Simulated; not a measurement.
Reactions of AlFH3P, SMILES `[F][AlH][PH2]`.

Program: an electronic-structure code. Geometries: PBE0-D4/def2-TZVP. ΔE: electronic, gas phase. CBS: MP2 limit from def2 TZ/QZ plus the TZ coupled-cluster correction, frozen cores. This one scheme is used for every species. DFT in def2-TZVPP. B3LYP here is the variant with VWN-RPA as its local correlation; programs differ in this. def2 core potentials past Kr. For Br, In, Se outer-core shells are correlated without core-valence functions, which leaves a few kJ/mol of doubt a bond. Scalar relativity is left out up to krypton. One conformer a species, not always the lowest.

```
                                                                          reaction  PBE0-D4 (kcal/mol)  B3LYP-D4 (kcal/mol)  CCSD(T)/CBS(def2) (kcal/mol)
                                      `[F][AlH][PH2]` + HBr → `[F][AlH][Br]` + PH₃               -26.1                -27.5                         -27.9
                          `[F][AlH][PH2]` + dimethylamine → `CN(C)P` + `[F][AlH2]`                17.5                 14.8                          15.9
                                `[F][AlH][PH2]` + `C[SeH]` → `C[Se][AlH][F]` + PH₃               -15.7                -16.6                         -16.9
                              `[F][AlH][PH2]` + silanol → `[SiH3]OP` + `[F][AlH2]`                17.6                 13.5                          15.5
                             `[F][AlH][PH2]` + `N=CCl` → `N=[C](Cl)[AlH][F]` + PH₃                 9.0                  6.1                           7.3
`[F][AlH][PH2]` + `NC([SiH3])[SiH2]Cl` → `[NH2][Al]([F])[PH2]` + `[SiH3]C[SiH2]Cl`               -46.5                -47.1                         -48.7
                                    `[F][AlH][PH2]` + `BF` → `F[BH][AlH][F]` + PH₃                21.8                 21.1                          22.1
                 `[F][AlH][PH2]` + `[CH3][InH2]` → `[CH3][InH][PH2]` + `[F][AlH2]`                -1.6                 -2.6                          -3.0
                                  `[F][AlH][PH2]` + CH₃NH₂ → `C[NH][AlH][F]` + PH₃                -9.3                -12.4                         -11.4
```

Largest T1 diagnostic: 0.014, for `F[BH][AlH][F]`.

Wall-clock times of runs on species here (2 to 13 atoms): PBE0-D4/def2-TZVPP single point (22 runs), 0.3 to 5.5 s each; B3LYP-D4/def2-TZVPP single point (22 runs), 0.45 to 8 s each; PBE0-D4/def2-TZVP relaxation (22 runs), 1.4 to 91 s each; CCSD(T)/def2-TZVPP single point (22 runs), 0.6 s to 15 min each; PBE0-D4/def2-TZVP vibrational analysis (21 runs), 2.1 s to 3.5 min each. They ran on 2 to 4 threads of various AMD EPYC, Arm Neoverse and Intel Xeon processors (where recorded). Some hosts were shared, and the program was a development build.
